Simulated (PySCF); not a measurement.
Write Cartesian coordinates for `C=CC#C[SiH2]C` as optimised with GFN2-xTB.

```
atom  x, y, z in Å
C1     3.348    0.514   -0.125
C2     2.504    0.464    0.901
C3     1.181   -0.011    0.794
C4     0.043   -0.418    0.714
Si5   -1.693   -1.036    0.596
C6    -2.766    0.341   -0.151
H7     3.057    0.188   -1.109
H8     4.354    0.880   -0.010
H9     2.802    0.793    1.889
H10   -2.157   -1.371    1.949
H11   -1.709   -2.222   -0.270
H12   -3.797    0.017   -0.261
H13   -2.404    0.634   -1.133
H14   -2.763    1.229    0.475
```

Any rigid rotation of these coordinates is as good. Atoms count from 1 in this order. The C–C distances run from 1.210 Å (C3≡C4, drawn triple) to 1.410 Å (C2–C3, drawn single), a spread of 0.200 Å. The 2 C–Si bonds span 1.847 Å (C4–Si5, drawn single) to 1.899 Å (Si5–C6, drawn single), a spread of 0.052 Å. Si5 (SiH2 silicon) is tetrahedral (angles from 108.3° to 110.8°).

Bonds between heavy atoms (Å): C1=C2 1.329, C2–C3 1.410, C3≡C4 1.210, C4–Si5 1.847, Si5–C6 1.899.

The geometry is computed with GFN2-xTB (gas phase).

Point group: C1 (no symmetry element, even within 0.4 Å). Whether it is a minimum is left open (no frequencies).

Time and hardware: the TDDFT CAM-B3LYP/def2-SVPD run behind this (14 atoms in its input) needed 73 s (wall time) on one thread of Intel Xeon at 2.5 GHz, with a peak memory of 0.84 GiB. The host was shared with other jobs.
